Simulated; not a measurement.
Values are calculated unless marked as measured or tabulated.
Task: All-electron atom: the hassium ion Hs+ in [Rn] 5f14 6d5 7s2. Level of theory: Dirac Kohn-Sham, PBE, spin-unpolarised, spherical densities, point nucleus; open shells fill j = l - 1/2 first (a radial shooting solver on a logarithmic mesh with Libxc functionals).

Spin-orbit splittings of the eigenvalues, e(l+1/2) - e(l-1/2), with zeta = 2 splitting/(2l+1) and mean radii in bohr:

| shell | occ. | splitting (eV) | zeta (eV) | <r> j=l-1/2 | <r> j=l+1/2 |
|---|---|---|---|---|---|
| 2p | 6 | 8867 | 5911 | 0.03382 | 0.04655 |
| 3p | 6 | 2127 | 1418 | 0.1055 | 0.1282 |
| 3d | 10 | 378.1 | 151.2 | 0.1095 | 0.1158 |
| 4p | 6 | 596.9 | 398.0 | 0.2403 | 0.2823 |
| 4d | 10 | 99.56 | 39.82 | 0.2742 | 0.2856 |
| 4f | 14 | ? | ? | 0.2655 | 0.2709 |
| 5p | 6 | 165.4 | 110.2 | 0.4978 | 0.5825 |
| 5d | 10 | 23.73 | 9.494 | 0.6227 | 0.6492 |
| 5f | 14 | 4.483 | 1.281 | 0.7937 | 0.8144 |
| 6p | 6 | 30.63 | 20.42 | 1.112 | 1.362 |
| 6d | 5 | 2.084 | 0.8335 | 1.898 | 2.042 |

Estimate the 4f splitting.

Result: 28.82 eV (zeta = 8.234 eV).

Timing: the calculation behind this needed 0.25 s (wall time) on one thread (processor not recorded).
